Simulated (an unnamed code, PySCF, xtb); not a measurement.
Dimer: ammonia borane (SMILES [BH3-][NH3+]) (first 8 atoms) with C2H4 (SMILES C=C); geometry from B3LYP-D3(BJ)/def2-TZVP.
(charge 0, multiplicity 1):
```xyz
14

B     -0.9288     0.2896     0.2984
N      0.6322    -0.1670     0.5701
H     -1.0445     1.3660     0.8388
H     -1.6066    -0.5736     0.8076
H     -1.0487     0.3436    -0.9028
H      1.2837     0.5043     0.1745
H      0.8265    -1.0724     0.1528
H      0.8125    -0.2327     1.5723
C      0.2860     0.6058     3.8810
C     -0.1084    -0.6617     3.8664
H      1.1166     0.9371     4.4932
H     -0.2217     1.3572     3.2874
H     -0.9485    -0.9801     3.2602
H      0.3844    -1.4184     4.4658
```

Interaction energies are E(AB) − E(A) − E(B) at the monomers' geometry in the complex; basis-set methods are counterpoise corrected. Rows marked so take none.

Frozen-core correlation. CBS(a, b) extrapolates the correlation energy as X⁻³ and adds the Hartree–Fock energy of set b. Rows in 6-31G*, STO-3G carry no dispersion term and start afresh at each structure (6-31G* with six Cartesian d functions). MP2/6-31G* freezes PySCF's default core.

Run with the unnamed code; PySCF for 6-31G* rows, STO-3G rows, the dispersion terms; xtb for the GFN methods. Values without a source in brackets are computed.

| level | interaction energy (kcal/mol) |
|---|---|
| GFN-FF | -1.22 |
| HF/STO-3G (no counterpoise) | -1.34 |
| PBE-D3(BJ)/def2-TZVPPD | -5.10 |
| BP86/6-31G* (no counterpoise) | -3.69 |
| B3LYP/def2-TZVPPD | -2.23 |
| PBE0-D4/def2-TZVPPD | -4.90 |
| BHLYP-D3(BJ)/def2-TZVPPD | -4.76 |
| MP2/6-31G* | (withheld) |
| MP2/CBS(aug-cc-pVDZ, aug-cc-pVTZ) + ΔCCSD(T)/aug-cc-pVDZ | (withheld) |

**Question.** Complete the blanks.

**Answer.** 
- MP2/6-31G*, interaction energy (kcal/mol): -3.02
- MP2/CBS(aug-cc-pVDZ, aug-cc-pVTZ) + ΔCCSD(T)/aug-cc-pVDZ, interaction energy (kcal/mol): -4.42
